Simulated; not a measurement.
Input (RI-MP2/def2-QZVPPD):
A basis named .json is the Basis Set Exchange file of that set.

Input:
```yaml
crystal:
  periodic: [false, false, false]
  atoms:
    - {symbol: Cl, position_ang: [-0.00000000, -0.00000000, -2.60541295]}
    - {symbol: I, position_ang: [0.00000000, 0.00000000, 0.00000000]}
    - {symbol: Cl, position_ang: [0.00000000, 0.00000000, 2.60541295]}
basis:
  gaussian:
    orbitals: def2-QZVPPD.json
    fitting: {mean_field: def2-universal-jkfit, correlation: def2-QZVPPD-RIFIT.json}
total_charge: -1
magnetization: {spin_polarized: true, initial_magnetization: 2}
correlation: {method: mp2, electrons: outside_noble_gas}
```

Output:

```
Functional definition: HF
integrals: 0.29 GiB planned
474 factors; integrals over basis functions are off by at most 1.5e0 eV
658 factors; integrals over basis functions are off by at most 9.0e-1 eV
mean field: 0.96 GiB planned
mean field evaluation 1: about -33079.7746 eV, gradient 1.3e1 eV
mean field evaluation 2: about -33080.7168 eV, gradient 7.7e0 eV
mean field evaluation 4: about -33081.0975 eV, gradient 1.0e0 eV
mean field evaluation 8: about -33081.1400 eV, gradient 1.1e-5 eV
mean field evaluation 16: about -33080.4662 eV, gradient 1.3e0 eV
mean field evaluation 32: about -33081.0795 eV, gradient 2.4e0 eV
mean field -33081.13996695 eV, -1215.7094705833 hartree, gradient 1.8e-6 eV, S^2 2.023450; 9 other end points of the search recorded, 0 dependent functions left out
19 core orbitals not correlated
reference -33081.13996695 eV, -1215.7094705833 hartree; 12, 10 occupied and 218, 220 virtual orbitals, 658 factors
second order -16.18346315 eV of doubles, -0.00000000 eV of singles
Total energy: -33097.32343010 eV, -1216.3042018846 hartree
```

This state (charge -1, triplet) is run at the relaxed geometry of the species with charge -1 and multiplicity 1, and is a spin state other than that species' own.
